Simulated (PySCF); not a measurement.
# Quadrupole couplings in HfF4(en), C$_{2}$H$_{8}$F$_{4}$HfN$_{2}$

Cartesian coordinates in Å; atom numbers follow the order of the lines, from 1:
```xyz
17

Hf   -1.286   -1.308    0.018
F    -0.872   -0.911    1.898
F    -0.914   -0.899   -1.869
N     1.098   -0.920    0.016
C     1.398    0.464   -0.357
C     0.440    1.412    0.344
N    -0.942    1.082   -0.007
H     1.400   -1.117    0.971
H     1.575   -1.577   -0.601
H     2.437    0.751   -0.123
H     1.268    0.548   -1.447
H     0.540    1.299    1.434
H     0.703    2.454    0.092
H    -1.158    1.367   -0.963
H    -1.601    1.555    0.611
F    -3.193   -0.993    0.029
F    -0.923   -3.208    0.016
```

[PySCF 2.14.0: field gradients with picture change; PBE0/pcSseg-1 (x2c-TZVPall-2c with s functions decontracted on Hf), spin–orbit X2C-1e with SNSO screening, isolated molecule, finite nuclei, PBE0-D3(BJ)/def2-SVP geometry]

Quadrupole moments (barn): 177Hf 3.37, 14N 0.02044. Density functionals give field gradients at transition metals only roughly, most of all for d10 centres.

Q: Give Vzz, the asymmetry η and eQq/h.

A: 
```json
{"nucleus": "177Hf", "atoms": "Hf1", "Vzz (au)": "2.206", "η": "0.41", "eQq/h (MHz)": "1746.8"}
{"nucleus": "14N", "atoms": "N4/N7", "Vzz (au)": "-0.824", "η": "0.23", "eQq/h (MHz)": "-3.96"}
```

Q: What do the heavy atoms' gradients become without picture change?

A: 
| atoms | with picture change | without |
| --- | --- | --- |
| Hf1 | 2.206 | 2.369 |

Vzz in au. Without picture change the untransformed operator acts on decoupled orbitals, whose amplitude near the nucleus is too large.

Time and hardware: the PySCF run behind this (17 atoms in its input) took 23 min of wall time on one thread of Arm Neoverse N1, with a peak memory of 2.3 GiB. The host was shared with other jobs, which can slow a run.
